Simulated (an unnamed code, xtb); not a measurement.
**C6H3NOS: 5 structures ranked**

5 gas-phase structures of C6H3NOS, from a drawn sample of its isomers (lower ones may exist). Each was relaxed with GFN2-xTB; where two conformers were screened, the lower at r2SCAN-D4/def2-SVP is listed:

A. `N#CC1=COC(=S)C=C1`, a singlet
B. `C#Cc1cc(C=O)ns1`, a singlet
C. `N#CC1=CC(=O)C=CS1`, a singlet
D. `N#CC1=CC=CSC1=O`, a singlet
E. `N#Cc1sccc1C=O`, a singlet

**Question.** Make a reasoned guess at their ranking by r2SCAN-D4/def2-SVP single-point energy.

**Answer.** Calculated order at r2SCAN-D4/def2-SVP: D (0.0), E (2.5), C (8.9), A (12.5), B (39.7) kcal/mol. CCSD(T)/def2-SVP + ΔMP2/def2-TZVPP after further relaxation puts E lowest instead.

Energies above the lowest of each column, in kcal/mol; the last columns are at B3LYP-D3(BJ)/def2-SVP geometries and were run for some of them only (a dash: not run or not comparable):

| structure | GFN2-xTB | HF/STO-3G | r2SCAN-D4/def2-SVP | B3LYP-D3(BJ)/def2-SVP | CCSD(T)/def2-SVP + ΔMP2/def2-TZVPP |
| --- | --- | --- | --- | --- | --- |
| D | 0.8 | 7.8 | 0.0 | 0.0 | 2.0 |
| E | 4.1 | 0.0 | 2.5 | 2.3 | 0.0 |
| C | 10.1 | 9.5 | 8.9 | 8.0 | 7.5 |
| A | 0.0 | 16.4 | 12.5 | 11.5 | 14.7 |
| B | 19.7 | 49.3 | 39.7 | – | – |

CCSD(T)/def2-SVP + ΔMP2/def2-TZVPP puts E lowest of those it was run on; GFN2-xTB picks A, r2SCAN-D4/def2-SVP picks D, B3LYP-D3(BJ)/def2-SVP picks D. CCSD(T)/def2-SVP + ΔMP2/def2-TZVPP orders those it was run on as E (0.0), D (2.0), C (7.5), A (14.7) kcal/mol. Flexible structures stand in one conformer each, not always the lowest. Frequencies (GFN2-xTB) were run for A, C, D, E alone. ΔMP2 is the change of the MP2 energy from the smaller to the larger basis.

Over these structures GFN2-xTB departs from r2SCAN-D4/def2-SVP by 8.4 kcal/mol on average once a common shift is removed. The r2SCAN-D4/def2-SVP energy: about 2.1 s on a shared host (unnamed code).

Hardware used for the timed runs behind this: 4 threads of Arm Neoverse V2. The machines were shared with other jobs. The unnamed code was a development build.
